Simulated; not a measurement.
Basis-set extrapolation for C2H6O3Si, SMILES `O=CO[SiH2]CO` (PBE0-D4/def2-TZVP geometry, frozen core). Multiplicity 1, RHF reference.

```json
{"": "HF", "def2-TZVPP": "-592.935518", "def2-QZVPP": "-592.958916"}
{"": "MP2 correlation", "def2-TZVPP": "-1.149561", "def2-QZVPP": "-1.237564"}
{"": "CCSD(T) correlation", "def2-TZVPP": "-1.228184", "def2-QZVPP": "not run"}
```

Energies in hartree. Use E(X) = E(∞) + A·exp(−7.88·√X) for Hartree–Fock and E(X) = E(∞) + B·X^(−2.97) for correlation, with X = 3 and 4, and add CCSD(T) minus MP2 of the smaller set to the MP2 limit.

**Question.** What is the CCSD(T) energy at the basis-set limit?

**Answer.** HF limit: -592.958916 + (-0.023398) × 0.13774 = -592.96214. MP2 limit: -1.237564 + (-0.088003) × 0.74074 = -1.30275. Higher-order term: -1.228184 − (-1.149561) = -0.07862. Total: -594.34351 hartree, 4.89 eV below CCSD(T)/def2-TZVPP.

Wall-clock times of runs on this molecule (12 atoms): PBE0-D4/def2-TZVPP single point, 3.2 s; CCSD(T)/def2-TZVPP single point, 5.6 min. They ran on 4 threads of Arm Neoverse V2. The hosts were shared with other jobs. The program was a development build.
